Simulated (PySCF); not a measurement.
Input for PySCF:
```python
from pyscf import gto, scf, dft

mol = gto.Mole()
mol.atom = '''
    O     2.259293   -0.298921   -0.287124
    C     0.922449   -0.110505   -0.112051
    C     0.057277   -1.125493   -0.508917
    C    -1.305203   -0.969555   -0.346681
    C    -1.818898    0.191280    0.209001
    C    -0.958327    1.200128    0.603423
    C     0.408383    1.053884    0.445251
    H     2.742043    0.474912    0.027424
    H     0.473875   -2.022158   -0.939484
    H    -1.971602   -1.760747   -0.656584
    H    -2.884621    0.308340    0.333696
    H    -1.349204    2.108621    1.037557
    H     1.081075    1.843962    0.754228
'''
mol.basis = 'sto-3g'
mol.charge = 0
mol.spin = 0
mol.verbose = 4
mol.build()

mf = dft.RKS(mol)
mf.xc = 'scan'
mf.kernel()
```

Problem. What is the computed dipole moment (SCAN/STO-3G run with PySCF)?

Solution. 1.41 D

Problem. What Mulliken (on the basis functions themselves) charges in atom order does SCAN/STO-3G give?

Solution. O1 -0.26, C2 0.10, C3 -0.11, C4 -0.08, C5 -0.10, C6 -0.08, C7 -0.12, H8 0.24, H9 0.09, H10 0.08, H11 0.08, H12 0.08, H13 0.07

Problem. What is the computed total energy (SCAN/STO-3G)?

Solution. -303.4733 Eh

Problem. What HOMO-LUMO gap does SCAN/STO-3G give?

Solution. 5.18 eV

Problem. Predict the nuclear repulsion energy from SCAN/STO-3G.

Solution. 272.6305 Eh
